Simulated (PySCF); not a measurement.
CaF$_{2}$, triplet, at the geometry of the source list (a higher spin typed on purpose: for a closed-shell molecule this is an excited state), atoms displaced at random by about 0.08 Å a coordinate.

The PySCF input:
```python
from pyscf import gto, scf, dft

mol = gto.Mole()
mol.atom = '''
    Ca    0.657864   -0.018171   -0.170587
    F    -0.560407    1.219629   -0.932538
    F     0.070905   -1.125452    0.953952
'''
mol.basis = 'sto-3g'
mol.charge = 0
mol.spin = 2
mol.verbose = 4
mol.build()

mf = dft.UKS(mol)
mf.xc = 'tpss'
mf.kernel()
g = mf.nuc_grad_method()
grad = g.kernel()
```

### Question
What dipole moment does TPSS/STO-3G, gradient (PySCF) give?

### Answer
1.22 D

### Question
Predict the <S^2> from TPSS/STO-3G, gradient.

### Answer
2.001

### Question
What total energy does TPSS/STO-3G, gradient give?

### Answer
-867.2705 Eh

### Question
Give the HOMO energy at the level TPSS/STO-3G, gradient.

### Answer
-0.87 eV

### Question
What is the computed nuclear repulsion energy (TPSS/STO-3G, gradient)?

### Answer
120.7318 Eh

These values belong to the state on which the SCF converged, which isn't shown to be the lowest.
